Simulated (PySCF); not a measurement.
# Electric field gradients of SMILES Nc1cccc(I)c1, C6H6IN

Molfile (atoms numbered from 1):
```
C6H6IN
     RDKit          3D

 14 14  0  0  0  0  0  0  0  0999 V2000
   -2.2624   -0.5952   -0.1342 N   0  0  0  0  0  0  0  0  0  0  0  0
   -0.9424   -0.2095   -0.0646 C   0  0  0  0  0  0  0  0  0  0  0  0
   -0.5588    1.1139   -0.3454 C   0  0  0  0  0  0  0  0  0  0  0  0
    0.7806    1.4806   -0.3169 C   0  0  0  0  0  0  0  0  0  0  0  0
    1.7809    0.5571   -0.0119 C   0  0  0  0  0  0  0  0  0  0  0  0
    1.3933   -0.7526    0.2650 C   0  0  0  0  0  0  0  0  0  0  0  0
    2.8662   -2.1849    0.7289 I   0  0  0  0  0  0  0  0  0  0  0  0
    0.0598   -1.1466    0.2451 C   0  0  0  0  0  0  0  0  0  0  0  0
   -2.9575    0.1352   -0.0605 H   0  0  0  0  0  0  0  0  0  0  0  0
   -2.5174   -1.4506    0.3403 H   0  0  0  0  0  0  0  0  0  0  0  0
   -1.3243    1.8545   -0.5901 H   0  0  0  0  0  0  0  0  0  0  0  0
    1.0572    2.5149   -0.5363 H   0  0  0  0  0  0  0  0  0  0  0  0
    2.8303    0.8512    0.0094 H   0  0  0  0  0  0  0  0  0  0  0  0
   -0.2150   -2.1804    0.4650 H   0  0  0  0  0  0  0  0  0  0  0  0
  1  2  1  0
  2  3  2  0
  3  4  1  0
  4  5  2  0
  5  6  1  0
  6  7  1  0
  6  8  2  0
  8  2  1  0
  1  9  1  0
  1 10  1  0
  3 11  1  0
  4 12  1  0
  5 13  1  0
  8 14  1  0
M  END
```

Method: field gradients with picture change at PBE0/pcJ-1 (dyall-v2z on I), 2c X2C, spin–orbit coupling included (SNSO), isolated molecule, finite nuclei, PBE0-D3(BJ)/def2-SVP geometry; PySCF 2.14 with density-fitted X2C routines.

Quadrupole moments (barn): 127I -0.696, 14N 0.02044.

Problem. Give Vzz, the asymmetry η and eQq/h.

Solution. 
```csv
nucleus,atoms,Vzz (au),η,eQq/h (MHz)
127I,I7,12.060,0.04,-1972.3
14N,N1,-1.105,0.10,-5.31
```

Problem. Where would the pure NQR of 127I at I7 lie?

Solution. I = 5/2 and η near 0: ν(±1/2 ↔ ±3/2) = 3/20 |eQq/h| = 296 MHz and ν(±3/2 ↔ ±5/2) = 592 MHz, for the free molecule; solids mostly lie some per cent lower.

Problem. What do the heavy atoms' gradients become without picture change?

Solution. 
```csv
atoms,with picture change,without
I7,12.060,13.089
```

Vzz in au. Without picture change the untransformed operator acts on decoupled orbitals, whose amplitude near the nucleus is too large.

Cost: the PBE0/pcJ-1 I:dyall-v2z NMR shielding run behind this (14 atoms in its input) took 5.2 min of wall time on one thread of Intel Xeon Platinum 8488C, with a peak memory of 2.3 GiB. The host was shared with other jobs.
